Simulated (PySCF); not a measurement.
Order these species by their calculated properties.

Each SMILES stands for a single optimised conformer of the isolated species, non-relativistic unless stated; the electronic structure was computed with PySCF and density fitting.

The conformers computed, where there is a choice (atom-mapped SMILES and torsion angles):
- `[CH3:1]/[N:2]=[CH:3]/[c:4]1[cH:5][cH:6][cH:7][cH:8][cH:9]1`: N2–C3–C4–C5 0°
- `[cH:1]1[cH:2][c:3]([CH:4]2[CH2:5][CH2:6]2)[cH:7][cH:8][n:9]1`: C2–C3–C4–C5 -36°
- `[CH2:1]=[CH:2][c:3]1[cH:4][cH:5][cH:6][cH:7][c:8]1[CH3:9]`: C1–C2–C3–C4 25°
- `[CH2:1]=[C:2]([CH3:3])/[CH:4]=[CH:5]/[C:6]1=[CH:7][C:8]1=[CH2:9]`: C1–C2–C4–C5 180°, C4–C5–C6–C7 180°
- `[CH3:1][CH:2]([CH2:3][NH2:4])[CH2:5][NH2:6]`: C1–C2–C3–N4 60°, C1–C2–C5–N6 -59°, H–N4–C3–C2 -174°, H–N4–C3–C2 68°, H–N6–C5–C2 -56°, H–N6–C5–C2 62°
- `[CH2:1]=[CH:2][C:3]1=[CH:4][CH:5]=[CH:6][CH2:7][CH:8]=[CH:9]1`: C1–C2–C3–C4 -174°
- `[CH3:1][CH2:2][As:3]([CH3:4])[CH2:5][C:6]#[N:7]`: C1–C2–As3–C4 178°, C2–As3–C5–C6 -74°
- `[CH3:1][C:2]#[C:3][B:4]([NH2:5])[CH2:6][CH3:7]`: C3–B4–C6–C7 54°, H–N5–B4–C3 180°, H–N5–B4–C3 1°

The conformers of `ClB(Cl)[C@@H]1BCCCC1`, `CC(C)O[C@H]1CC(=O)CO1` and `ClB(Cl)[C@@H]1CBCCC1` aren't listed.

Question: Rank by smallest rotational constant, lowest first (PBE0-D3(BJ)/def2-SVP).
A. `[H][Ga]([H])([H])<-[OH2]`
B. `[F][GeH2][F]`
C. `C/N=C/c1ccccc1`
D. `c1cc(C2CC2)ccn1`

Answer: C (0.774 GHz), D (0.951 GHz), B (4.968 GHz), A (6.627 GHz).

Question: Rank by static isotropic polarisability, highest first (PBE0/def2-SVPD at PBE0-D3(BJ)/def2-SVP geometries).
A. `C=CC1=CC=CCC=C1`
B. `C=C(C)/C=C/C1=CC1=C`
C. `CC(CN)CN`
D. `[H][Ga]([H])([H])<-[OH2]`
E. `C=Cc1ccccc1C`
F. `CC[As](C)CC#N`

Answer: B (130.0 au), A (113.8 au), E (109.4 au), F (97.0 au), C (69.3 au), D (43.2 au).

Question: Rank by HOMO–LUMO gap, lowest first (PBE0/def2-SVPD at PBE0-D3(BJ)/def2-SVP geometries).
A. `CC[As](C)CC#N`
B. `ClB(Cl)[C@@H]1BCCCC1`
C. `C=CC1=CC=CCC=C1`
D. `C=C(C)/C=C/C1=CC1=C`
E. `C=Cc1ccccc1C`
F. `CC(CN)CN`
G. `[H][Ga]([H])([H])<-[OH2]`
H. `CC#CB(N)CC`

Answer: D (3.68 eV), C (4.77 eV), E (5.49 eV), B (6.48 eV), G (6.83 eV), H (7.00 eV), A (7.13 eV), F (7.45 eV).

Question: Rank by vertical ionisation energy, highest first (ΔSCF CAM-B3LYP/def2-SVPD at PBE0-D3(BJ)/def2-SVP geometries).
A. `c1cc(C2CC2)ccn1`
B. `ClB(Cl)[C@@H]1CBCCC1`
C. `C1CCCC1`
D. `C/N=C/c1ccccc1`
E. `CC(C)O[C@H]1CC(=O)CO1`

Answer: C (11.09 eV), B (10.22 eV), E (9.64 eV), A (9.31 eV), D (8.75 eV).

Question: Rank by lowest singlet excitation, highest first (TDDFT PBE0/def2-SVPD at PBE0-D3(BJ)/def2-SVP geometries).
A. `CC(CN)CN`
B. `CC[As](C)CC#N`
C. `[H][Ga]([H])([H])<-[OH2]`
D. `Cc1c(cccc1)C=C`
E. `C(/C(C)=C)=C\C1C(C=1)=C`
F. `C=CC1=CC=CCC=C1`
G. `ClB(Cl)[C@@H]1BCCCC1`

Answer: A (6.22 eV), B (6.00 eV), C (5.63 eV), G (5.14 eV), D (4.81 eV), F (4.25 eV), E (3.10 eV).

Q: By how much do the two ends of that ranking differ?

A: By 3.12 eV, between `CC(CN)CN` and `C=C(C)/C=C/C1=CC1=C`.

Question: Rank by electronic spatial extent ⟨r²⟩ about the centre of nuclear charge, lowest first (PBE0/def2-SVPD at PBE0-D3(BJ)/def2-SVP geometries).
A. `[H][Ga]([H])([H])<-[OH2]`
B. `CC#CB(N)CC`
C. `CC[As](CC#N)C`
D. `C=CC1=CC=CCC=C1`
E. `C=Cc1ccccc1C`

Answer: A (228 bohr²), B (1144 bohr²), C (1204 bohr²), E (1227 bohr²), D (1244 bohr²).

Q: Give the two extremes of that set in Å².

A: `[H][Ga]([H])([H])<-[OH2]`: 64 Å²; `C=CC1=CC=CCC=C1`: 348 Å².

Wall times: PBE0-D3(BJ)/def2-SVP geometry optimisation (4 runs, 5 to 18 atoms), 9.4 to 63 s each; TDDFT PBE0/def2-SVPD (8 runs, 7 to 19 atoms), 5.9 s to 16 min each; TDDFT CAM-B3LYP/def2-SVPD (5 runs, 15 to 22 atoms), 82 s to 7.7 min each. They ran on one thread of various AMD EPYC, Arm Neoverse and Intel Xeon processors (where recorded). This isn't a like-for-like benchmark. Some hosts were shared with other jobs.
